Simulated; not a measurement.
Program: an electronic-structure code. Geometries: PBE0-D4/def2-TZVP. ΔE: electronic, gas phase. CCSD(T)/CBS is the MP2 limit (def2-TZVPP, def2-QZVPP) plus CCSD(T) − MP2 in def2-TZVPP, frozen cores. This one scheme is used for every species. Functionals use def2-TZVPP. Each species was taken in one conformer, which may not be the lowest.

Consider the substitution at a C–O bond: `FCOC(F)[SiH3]` + `BO` → `BOCF` + `OC(F)[SiH3]`.

```
             level  ΔE (kJ/mol)
            PBE-D4         13.8
           PBE0-D4         13.5
CCSD(T)/def2-TZVPP         16.1
      HF/CBS(def2)         10.5
```

What does CCSD(T)/CBS give? (Estimate.)

Computed: +15.0 kJ/mol. The listed levels differ from it by -1.2, -1.5, 1.1, -4.5 kJ/mol.

Largest T1 diagnostic among the species: 0.014.

In def2-TZVPP, CCSD(T) changes the Hartree–Fock value by +5.1 kJ/mol (the triples alone add +1.0 kJ/mol) and MP2 changes it by +5.4 kJ/mol.

CCSD(T)/CBS has its own doubt, a few kJ/mol and more with outer-core shells, so smaller differences from it don't rank the levels.

Wall times of runs on species here: PBE0-D4/def2-TZVP vibrational analysis (3 runs), 13 s to 2.2 min each. They ran on 2 threads of Arm Neoverse V1 (where recorded). Some shared hosts; development build.
